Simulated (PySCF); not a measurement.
Coordinates in bohr (charge -1 multiplicity 1):
```
Lr    0.0000    0.0000    0.0000
F     2.2552    2.2552   -2.2552
F    -2.2552   -2.2552   -2.2552
F     2.2552   -2.2552    2.2552
F    -2.2552    2.2552    2.2552
```

All numbers come from PySCF, PBE, basis Lr Stuttgart RSC 1997 with ECP60, F def2-SVP (scalar-relativistic core potentials, no spin–orbit coupling, density fitting).

This geometry of LrF₄⁻ is a stationary point at this level.

(1) What is the point group?

(2) Is it a minimum?

(3) List the harmonic modes with their infrared intensities.

(4) What are the dipole moment and the gap between the highest occupied and lowest empty levels?

(5) Give the atomic charges and bond orders.

Answers

(1) Td.

(2) Yes: all harmonic wavenumbers are real.

(3) 
```json
{"symmetry": "t2", "ω (cm⁻¹)": "124", "IR (km/mol, summed over degenerate members)": "77.3"}
{"symmetry": "e", "ω (cm⁻¹)": "136", "IR (km/mol, summed over degenerate members)": "0.0"}
{"symmetry": "t2", "ω (cm⁻¹)": "497", "IR (km/mol, summed over degenerate members)": "322"}
{"symmetry": "a1", "ω (cm⁻¹)": "522", "IR (km/mol, summed over degenerate members)": "0.0"}
```

(4) 0.00 D about the centre of mass and 5.61 eV.

(5) 
```json
{"atom": "Lr1", "Mulliken": "0.52", "Löwdin": "-0.25", "polar tensor": "1.85", "Mayer order to Lr1": "–"}
{"atom": "F2,3,4,5", "Mulliken": "-0.38", "Löwdin": "-0.19", "polar tensor": "-0.71", "Mayer order to Lr1": "1.10"}
```

Stability towards spin polarisation was not tested. This need not be the most stable arrangement of these atoms. The lowest empty level of this anion is unbound, so it and the gap depend on the basis. The basis has no diffuse functions, which an anion would want. Spin–orbit coupling, left out here, can matter for elements this heavy.

Timing: the PySCF run behind this (5 atoms in its input) took 39 s on 4 threads of Arm Neoverse V1. The host was shared with other jobs, which can slow a run.
